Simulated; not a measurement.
All-electron atom: Rn III in [Hg] 6p4. Method: Dirac Kohn-Sham, PBE, spin-unpolarised, spherical densities, finite nucleus; open shells are shared between the two j in proportion to 2j + 1; Fermi nuclear charge, rms radius 5.6915 fm; computed with a radial shooting solver on a logarithmic mesh with Libxc functionals.

Unscreened Slater integrals over Kohn-Sham orbitals (cm^-1). Large and small components are both included.

\begin{tabular}{lr}
integral & value \\ \hline
F0(6p3/2,6p3/2) & 85263 \\
F2(6p3/2,6p3/2) & 46703 \\
F0(6p3/2,6p1/2) & 89675 \\
G2(6p3/2,6p1/2) & 47235 \\
F0(6p3/2,6s1/2) & 94392 \\
G1(6p3/2,6s1/2) & 56392 \\
F0(6p3/2,5d5/2) & 104560 \\
F2(6p3/2,5d5/2) & 33380 \\
G1(6p3/2,5d5/2) & 10842 \\
G3(6p3/2,5d5/2) & 9920.4 \\
F0(6p1/2,6p1/2) & 95190 \\
F0(6p1/2,6s1/2) & 101260 \\
G1(6p1/2,6s1/2) & 68667 \\
F0(6p1/2,5d5/2) & 115020 \\
G3(6p1/2,5d5/2) & 14913 \\
F0(6s1/2,6s1/2) & 109070 \\
F0(6s1/2,5d5/2) & 128410 \\
G2(6s1/2,5d5/2) & 25400 \\
F0(5d5/2,5d5/2) & 181650 \\
F2(5d5/2,5d5/2) & 95905 \\
F4(5d5/2,5d5/2) & 64712 \\
\end{tabular}

The run behind this took 0.23 s of wall time on one thread (processor not recorded).
